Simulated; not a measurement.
`CC(N)N[SiH3]` → `CC(N)[SiH2]N`  (isomerisation)

Computed with an electronic-structure code on PBE0-D4/def2-TZVP structures; ΔE is electronic, products minus reactants. CCSD(T)/CBS adds triple-zeta CCSD(T) − MP2 to the extrapolated MP2 energy (def2 sets, frozen cores). Each species was taken in one conformer, which may not be the lowest.

`CC(N)N[SiH3]`:

```xyz
15

C     1.506    0.717    0.427
C     0.584   -0.252   -0.293
N     1.081   -0.464   -1.635
N    -0.812    0.167   -0.239
Si   -1.945   -0.443    0.899
H     1.190    0.851    1.463
H     2.536    0.359    0.411
H     1.477    1.697   -0.062
H     0.629   -1.221    0.219
H     1.189    0.422   -2.116
H     0.416   -1.015   -2.164
H    -0.955    1.102   -0.594
H    -3.286    0.073    0.520
H    -1.697   -0.063    2.324
H    -1.913   -1.929    0.840
```

`CC(N)[SiH2]N`:

Cartesian coordinates in Å:
```
C 0.814 -1.207 1.256
C 0.678 -0.085 0.243
N 0.914 -0.600 -1.108
Si -1.073 0.617 0.226
N -1.335 1.503 -1.233
H 0.121 -2.021 1.030
H 1.829 -1.622 1.250
H 0.612 -0.855 2.271
H 1.380 0.719 0.522
H 1.814 -1.065 -1.163
H 0.926 0.163 -1.774
H -1.270 1.578 1.348
H -2.016 -0.528 0.392
H -1.801 2.394 -1.187
H -1.592 1.009 -2.072
```

| species | CCSD(T)/CBS(def2) energy (Eh) |
| --- | --- |
| `CC(N)N[SiH3]` | -480.62073 |
| `CC(N)[SiH2]N` | -480.63490 |

(1) Work out ΔE.

Largest T1 diagnostic among the species: 0.010.

Results:

(1) ΔE = (-480.63490) − (-480.62073) = -0.01417 Eh = -8.9 kcal/mol.

In def2-TZVPP, CCSD(T) changes the Hartree–Fock value by −2.0 kcal/mol (the triples alone add −0.1 kcal/mol) and MP2 changes it by −2.8 kcal/mol.

Wall times of runs on species here (15 atoms): PBE0-D4/def2-TZVPP single point (2 runs), 3.2 to 4 s each; PBE0-D4/def2-TZVP relaxation (2 runs), 36 to 63 s each; CCSD(T)/def2-TZVPP single point (2 runs), 12 to 18 min each. They ran on 4 threads of Arm Neoverse V1 or Arm Neoverse V2. The hosts were shared with other jobs. The program was a development build.
